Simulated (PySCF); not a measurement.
The multiplicity was assumed; other spin states weren't computed.

Excitations are Tamm–Dancoff values on a coarser integration grid. The basis has no diffuse functions, so Rydberg states are missing or too high.

Z-matrix (Å, degrees):
```
Cr
C 1 2.0197
H 2 1.1043 1 119.17
H 2 1.1097 3 110.49 1 -121.91
H 2 1.1108 3 110.06 4 -120.73
C 1 2.0197 2 95.35 3 79.09
H 6 1.1043 1 119.17 2 175.02
H 6 1.1097 7 110.49 1 -121.89
H 6 1.1108 7 110.06 8 -120.73
C 1 2.0198 2 95.33 3 174.97
H 10 1.1043 1 119.16 2 79.10
H 10 1.1097 11 110.49 1 -121.90
H 10 1.1108 11 110.06 12 -120.73
C 1 2.1017 2 123.22 3 -106.83
H 14 1.1030 1 118.23 2 102.40
H 14 1.1069 15 110.02 1 -127.19
H 14 1.1108 15 109.91 16 -121.18
C 1 2.1018 2 141.04 3 2.82
H 18 1.1030 1 118.24 2 -86.96
H 18 1.1069 19 110.02 15 -157.26
H 18 1.1108 19 109.91 20 -121.18
C 1 2.1018 2 77.22 3 -43.81
H 22 1.1030 1 118.22 2 -169.54
H 22 1.1069 23 110.01 15 -95.13
H 22 1.1108 23 109.92 24 -121.18
```
Charge 0, multiplicity 1.

Question: What is the computed S1 excitation (TDA), HOMO and total energy (PBE-D3(BJ)/def2-TZVP // PBE-D3(BJ)/def2-SVP (PySCF))?

Answer: 
```json
{
 "S1 excitation (TDA)": "2.38 eV",
 "HOMO": "-5.88 eV",
 "total_energy": "-1283.3199 Ha"
}
```
